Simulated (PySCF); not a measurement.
Isomers C5H13OPSi:

A. SMILES CC/C=C/CO[SiH2]P
B. SMILES C[Si@H]1CC[P@H](=O)CC1
C. SMILES [SiH2]1CCP(C)(=O)CC1

Spectrum 1. ¹H NMR (400 MHz, computed): δ 4.11 (m, 1H), 3.99 (m, 1H), 2.07 (m, 2H), 1.78 (m, 2H), 1.30 (m, 2H), 1.18 (m, 3H), 1.00 (m, 2H). ¹³C{¹H} NMR (computed): δ 31.1 (CH2), 20.3 (CH3), 4.1 (CH2).

Spectrum 2. ¹H NMR (400 MHz, computed): δ 7.02 (m, 1H), 4.21 (m, 1H), 2.36 (m, 2H), 1.86 (m, 2H), 1.10 (m, 2H), 0.71 (m, 2H), -0.04 (d, 3H). ¹³C{¹H} NMR (computed): δ 29.7 (CH2), 8.2 (CH2), -4.7 (CH3).

Spectrum 3. ¹H NMR (400 MHz, computed): δ 6.22 (m, 1H), 5.78 (m, 1H), 5.45 (m, 2H), 4.28 (d, 2H), 2.21 (m, 2H), 1.15 (t, 3H), 0.92 (m, 2H). ¹³C{¹H} NMR (computed): δ 143.1 (CH), 133.0 (CH), 71.5 (CH2), 28.5 (CH2), 11.9 (CH3).

Method: shieldings: GIAO PBE0/pcSseg-1, coordinates at the GFN2-xTB level, in PySCF (relativity neglected, fast rotation and ring inversion assumed for equivalent nuclei, one computed conformer, gas phase).

Scale: TMS for ¹H, ¹³C (reference shieldings calculated alike). Splittings of carbon signals by F and P are missing where no couplings were computed. Where no couplings were computed, multiplicities follow the n + 1 count of equivalent neighbours, and m marks all less simple cases (inequivalent or close neighbours, rings, F or P nearby). Shifts are as computed. Against solution values, carbons near 30 ppm lie about +3 ppm off and those near 130 ppm about +5 ppm. Of 1211 compounds with measured shifts, 218 miss one by over three times the rms of a fit or turn the order of signals round; such compounds aren't used in these exercises.

Match each spectrum to its structure.

## Answers

1–C, 2–B, 3–A.

- Spectrum 1 (C): 3 ¹³C signals; δC 4.1 is an sp3 CH2 bonded to Si; δC 31.1 is an sp3 CH2 bonded to P.
- Spectrum 2 (B): 3 ¹³C signals; δC 8.2 is an sp3 CH2 bonded to Si; δC -4.7 is a methyl carbon bonded to Si.
- Spectrum 3 (A): 5 ¹³C signals; δC 143.1 is an alkene CH; δC 133.0 is an alkene CH.

Run times: 3 timed runs behind this (PBE0/pcSseg-1 NMR shielding; inputs of 21 atoms) needed 39 s to 1.9 min of wall time each, on one thread of Arm Neoverse V1 or Intel Xeon at 2.5 GHz (where recorded). Some hosts were shared, so the times are rough.
